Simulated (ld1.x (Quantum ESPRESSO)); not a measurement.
## What the settings do to the TM potential of americium (Am)

Base potential:

americium (Am), norm-conserving Troullier–Martins (Kleinman–Bylander form), made with ld1.x (Quantum ESPRESSO) 7.5 (LDA (PZ), scalar-relativistic). Core [Xe] 4f14 5d10 6s2, reference 5f7 6p6 6d0 7s1 7p0 (charge +1). Waves: 7s (bound): rc 3.00 bohr; 6p (bound): rc 2.35 bohr; 6d (bound, empty): rc 2.50 bohr; 5f (bound): rc 1.70 bohr. Local part: the f channel. Core correction: Bessel-smoothed model core inside 1.65 bohr.

All-electron outer shells of the reference configuration (LDA (PZ), scalar-relativistic, ld1.x):

```tsv
shell	level (eV)	outermost node (bohr)	outermost maximum (bohr)
5d	-117.53	0.41	0.75
6s	-57.48	0.73	1.26
6p	-29.43	0.83	1.52
7s	-9.34	1.65	3.23
5f	-9.03	0.41	0.96
6d	-7.00	1.01	2.33
7p	-5.22	2.11	4.41
```

Cutoffs, loose and tight: the cutoffs (Ry, on a coarse ladder) from which the occupation-weighted sum of valence levels, in a spherical-Bessel basis at the reference potential, stays within 10 and 1 mRy of its value at 400 Ry. They do not see the model core or the augmentation charge, which bear on the density cutoff. Test errors are all-electron minus pseudo excitation energies from the reference, over the configurations 5f7 6p6 6d0 7s2 7p0; 5f7 6p6 6d0 7s0 7p0; 5f6 6p6 6d0 7s0 7p0; 5f7 6p6 6d1 7s1 7p0; 5f7 6p6 6d0 7s0 7p2; 5f6 6p6 6d1 7s1 7p0; 5f5 6p6 6d0 7s0 7p0 (two spin-polarised tests are not counted in the largest error). A dash means not determined; rows that change the core or the reference have their own tests. The largest error is taken over the tests solved by every variant that gives reliable tests at all: 5f5 6p6 6d0 7s0 7p0; 5f6 6p6 6d0 7s0 7p0; 5f7 6p6 6d0 7s0 7p0; 5f7 6p6 6d0 7s2 7p0.

A true bound ghost makes a file unfit for plane-wave use even where its test errors are small: the radial tests pick states by their node count and pass the ghost by. Where a test does run into it, the solver fails or the error is huge.

| change | outcome | cutoff, loose | cutoff, tight | bound ghosts | largest test error (meV) |
| --- | --- | --- | --- | --- | --- |
| base | generated | 100 Ry | 120 Ry | s, p, d | -112 |
| core correction none | generated | 100 Ry | 120 Ry | s, p, d | +80 |
| wave 5f (bound): rc 1.70 bohr becomes 5f (bound): rc 1.36 bohr | generated | 140 Ry | 160 Ry | s, p, d | +71 |
| wave 7s (bound): rc 3.00 bohr becomes 7s (bound): rc 3.22 bohr | generated | 100 Ry | 120 Ry | s, p, d | -92 |
| wave 6p (bound): rc 2.35 bohr becomes 6p (bound): rc 3.64 bohr | generated | 100 Ry | 120 Ry | s, p, d | +72 |
| local potential all-electron potential smoothed inside 2.85 bohr (lloc = -1) | generated | 100 Ry | 120 Ry | s | +48 |
| wave 6d (bound): rc 2.50 bohr becomes 6d (bound): rc 2.86 bohr | generated | 100 Ry | 120 Ry | s, p, d | -112 |

**Question.** What comes out with this change to the base: type RRKJ; local potential the s channel; rho0 0.001?

**Answer.** outcome: generated; cutoff, loose: 80 Ry; cutoff, tight: 100 Ry; bound ghosts: none; largest test error (meV): -1268.

**Question.** What comes out with this change to the base: reference 5f7 6p6 6d0 7s2 7p0?

**Answer.** outcome: generated; cutoff, loose: 100 Ry; cutoff, tight: 120 Ry; bound ghosts: s, p, d; largest test error (meV): -208 over the solved tests; 1 of 9 tests not solved or not reliable.

**Question.** What comes out with this change to the base: all radii but the core radius scaled by about 0.81 (s 2.44, p 1.90, d 2.04, f 1.38 bohr)?

**Answer.** outcome: generated; cutoff, loose: 140 Ry; cutoff, tight: 160 Ry; bound ghosts: s, p, d; largest test error (meV): -343.

Timing: 10 timed runs behind this took 3.3 to 5.3 s of wall time each (median 4 s), on one thread (processor not recorded).
